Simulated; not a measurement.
All-electron atom: Th68+ in [Ar] 3d4.

All-electron calculation, scalar-relativistic Kohn-Sham, exchange-only LDA, spin-polarised, spherical densities, point nucleus; open shells are filled with parallel spins first (spin-orbit coupling, left out, can overturn this in heavy ions). Program: a radial shooting solver on a logarithmic mesh with Libxc functionals.

Energy parts (Ry):
total: -42880.0100
kinetic: 51467.3283
electron-nucleus: -98833.7274
Hartree: 4973.1087
exchange: -486.7195

Orbitals (lengths in bohr, moments of r in powers of bohr; r(max) is where P^2 peaks):
| orbital | occ. | eigenvalue (Ry) | <1/r> | <r^2> | r(max) |
|---|---|---|---|---|---|
| 1s up | 1 | -8465.775 | 118.2 | 0.0002781 | 0.008443 |
| 1s down | 1 | -8465.713 | 118.2 | 0.0002781 | 0.008443 |
| 2s up | 1 | -1872.960 | 27.97 | 0.004126 | 0.04983 |
| 2s down | 1 | -1871.057 | 28.00 | 0.004121 | 0.04980 |
| 2p up | 3 | -1629.211 | 23.60 | 0.003636 | 0.04230 |
| 2p down | 3 | -1627.571 | 23.62 | 0.003630 | 0.04227 |
| 3s up | 1 | -711.9544 | 10.84 | 0.02445 | 0.1375 |
| 3s down | 1 | -709.6380 | 10.82 | 0.02451 | 0.1376 |
| 3p up | 3 | -642.3320 | 9.606 | 0.02533 | 0.1385 |
| 3p down | 3 | -640.0710 | 9.585 | 0.02540 | 0.1386 |
| 3d up | 4 | -588.6226 | 8.940 | 0.02025 | 0.1114 |
| 3d down | 0 | -585.8386 | 8.927 | 0.02033 | 0.1115 |

The highest occupied level is 3d up at -8008.6 eV. Spin moment in Bohr magnetons: 4. The density falls to 0.001 e/bohr^3 at r = 0.49 bohr.

The calculation behind this needed 0.13 s on one thread (processor not recorded).
